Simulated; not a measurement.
The platinum ion Pt3+, configuration [Xe] 4f14 5d7.

All-electron calculation, scalar-relativistic Kohn-Sham, LDA (Slater exchange, Perdew-Wang correlation), spin-polarised, spherical densities, finite nucleus; open shells are filled with parallel spins first (spin-orbit coupling, left out, can overturn this in heavy ions); Fermi nuclear charge, rms radius 5.427 fm. Program: a radial shooting solver on a logarithmic mesh with Libxc functionals.

Energy parts (eV):
part                       energy
total                  -500612.77
kinetic                 557891.71
electron-nucleus      -1241358.41
Hartree                 192181.62
exchange-correlation     -9327.70

Orbitals (lengths in bohr, moments of r in powers of bohr; r(max) is where P^2 peaks):
| orbital | occ. | eigenvalue (eV) | r(max) | <r> |
|---|---|---|---|---|
| 1s up | 1 | -78368.81 | 0.01063 | 0.01716 |
| 1s down | 1 | -78368.80 | 0.01063 | 0.01716 |
| 2s up | 1 | -13799.31 | 0.06128 | 0.07241 |
| 2s down | 1 | -13799.09 | 0.06128 | 0.07241 |
| 2p up | 3 | -11973.02 | 0.05060 | 0.06525 |
| 2p down | 3 | -11972.84 | 0.05060 | 0.06524 |
| 3s up | 1 | -3268.287 | 0.1728 | 0.1873 |
| 3s down | 1 | -3268.175 | 0.1728 | 0.1873 |
| 3p up | 3 | -2736.184 | 0.1718 | 0.1883 |
| 3p down | 3 | -2736.066 | 0.1718 | 0.1883 |
| 3d up | 5 | -2156.934 | 0.1398 | 0.1705 |
| 3d down | 5 | -2156.766 | 0.1398 | 0.1705 |
| 4s up | 1 | -729.5936 | 0.3900 | 0.4154 |
| 4s down | 1 | -729.3653 | 0.3900 | 0.4154 |
| 4p up | 3 | -554.9407 | 0.4101 | 0.4422 |
| 4p down | 3 | -554.7110 | 0.4101 | 0.4422 |
| 4d up | 5 | -342.4593 | 0.4182 | 0.4685 |
| 4d down | 5 | -342.1869 | 0.4182 | 0.4683 |
| 4f up | 7 | -106.2029 | 0.3843 | 0.5163 |
| 4f down | 7 | -105.8121 | 0.3842 | 0.5149 |
| 5s up | 1 | -138.0227 | 0.8683 | 0.9494 |
| 5s down | 1 | -136.5249 | 0.8663 | 0.9466 |
| 5p up | 3 | -91.9306 | 0.9754 | 1.093 |
| 5p down | 3 | -90.1434 | 0.9724 | 1.090 |
| 5d up | 5 | -39.9162 | 1.229 | 1.484 |
| 5d down | 2 | -37.9703 | 1.226 | 1.494 |
| 5f up | 0 | -10.1450 | 3.287 | 3.912 |
| 5f down | 0 | -9.6989 | 3.561 | 4.178 |
| 6s up | 0 | -33.3015 | 2.091 | 2.301 |
| 6s down | 0 | -32.0318 | 2.113 | 2.339 |
| 6p up | 0 | -23.7025 | 2.522 | 2.785 |
| 6p down | 0 | -22.8535 | 2.566 | 2.846 |
| 6d up | 0 | -13.2050 | 3.667 | 4.031 |
| 6d down | 0 | -12.8847 | 3.758 | 4.128 |

The highest occupied level is 5d down at -37.970 eV. For comparison, the ionisation energy in NIST's Atomic Spectra Database is 43 eV (theoretical). In exact Kohn-Sham theory the highest level is minus the ionisation energy, but local and semilocal functionals leave it too shallow, through self-interaction and a potential that decays too fast; potentials with the right tail come closer. The density falls to 0.001 e/bohr^3 at r = 3.32 bohr. The spin density at the nucleus is -14.74 e/bohr^3 (1s -0.35, 2s -1.46, 3s -0.13, 4s 0.96, 5s -13.76). Summed over all electrons, <r^2> = 37.48 bohr^2, which gives a Langevin (diamagnetic) susceptibility term of -29.7 x 10^-6 cm^3/mol. Spin moment in Bohr magnetons: 3. The electron density at the nucleus is 2.107e+06 e/bohr^3 (large components only).

Time and hardware: the calculation behind this needed 0.29 s of wall time on one thread (processor not recorded).
